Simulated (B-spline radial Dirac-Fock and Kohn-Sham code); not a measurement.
## Ionisation of each subshell: Bh³¹⁺

System: bohrium as Bh³¹⁺, 1s2 2s2 2p6 3s2 3p6 3d10 4s2 4p6 4d10 4f14 5s2 5p6 5d8 (predicted ground configuration); nuclear rms radius 5.9733 fm (A = 270).

Input file task.json (cfg lists n, l and occupation; rrms is the nuclear radius in fm):

```json
{"items": [{
  "Z": 107,
  "q": 31,
  "cfg": [[1, 0, 2], [2, 0, 2], [2, 1, 6], [3, 0, 2], [3, 1, 6], [3, 2, 10], [4, 0, 2], [4, 1, 6], [4, 2, 10], [4, 3, 14], [5, 0, 2], [5, 1, 6], [5, 2, 8]],
  "A": 270,
  "rrms": 5.9733,
  "do": ["binding"]
}]}
```

Launch: `python xray_run.py task.json out`

Model: Dirac-Fock (average of configuration) total-energy differences with a finite nucleus, the Breit interaction including its frequency dependence, and self-energy and vacuum-polarisation corrections. Program: a B-spline atomic structure program. Correlation energy is missing from these numbers. Energies are counted from the vacuum level. Subshells whose hole state is unreliable or did not converge are left out.

All terms are in eV, carry their sign (relaxation lowers the binding energy) and add up to the binding energy; ⟨r⟩ is the mean radius of the orbital in the initial state.

```
subshell  −ε (Koopmans)  relaxation    Breit      QED  binding energy  ⟨r⟩ (bohr)
      1s       171152.0     -107.27  -828.52  -444.96        169771.2       0.011
      2s        34966.2      -57.62  -112.94   -82.00         34713.7       0.044
   2p1/2        33934.9      -65.02  -187.84   -13.98         33668.1       0.035
   2p3/2        25538.7      -54.72   -85.87   -12.05         25386.1       0.047
      3s        10010.6      -27.82   -24.27   -18.86          9939.6       0.116
   3p1/2         9530.1      -29.88   -40.20    -3.77          9456.3       0.107
   3p3/2         7503.1      -24.58   -17.39    -3.52          7457.6       0.130
      4s         3464.0       -8.97    -6.48    -5.33          3443.2       0.248
   4p1/2         3234.7       -9.34   -10.66    -0.94          3213.8       0.244
   4p3/2         2656.1       -7.03    -4.09    -0.93          2644.0       0.283
   4f5/2         1735.4       -8.31    -0.88     0.38          1726.5       0.265
   4f7/2         1706.9       -7.97    -0.22     0.27          1699.0       0.270
      5s         1482.9       -1.56    -2.02    -1.63          1477.7       0.483
   5p1/2         1377.2       -1.57    -3.17    -0.27          1372.2       0.490
   5p3/2         1200.3       -1.09    -1.19    -0.28          1197.7       0.554
      5d         1022.9       -0.97    -0.70     0.07          1021.3       0.590
```

For the deepest level, K (1s), the Breit terms make up -0.488 % of the binding energy, QED -0.262 % and orbital relaxation -0.063 %.

Spin-orbit splittings: 2p 8282.0 eV, 3p 1998.7 eV, 4p 569.7 eV, 4f 27.53 eV, 5p 174.5 eV.

Going to the tabulated ground configuration of the next ion removes an electron from O4,5 (5d), computed at 1021.3 eV. NIST lists 1008 ± 4 eV as the ionisation energy of this species (theoretical), -13.34 eV from the computed value. Where a p, d or f shell is open in either ion the computed value averages over both j values and all terms, while the table refers to the lowest levels; that difference holds spin-orbit splitting (largest in heavy or highly charged ions), term energies where several electrons share open shells, and correlation, and it can reach 10 % or more.
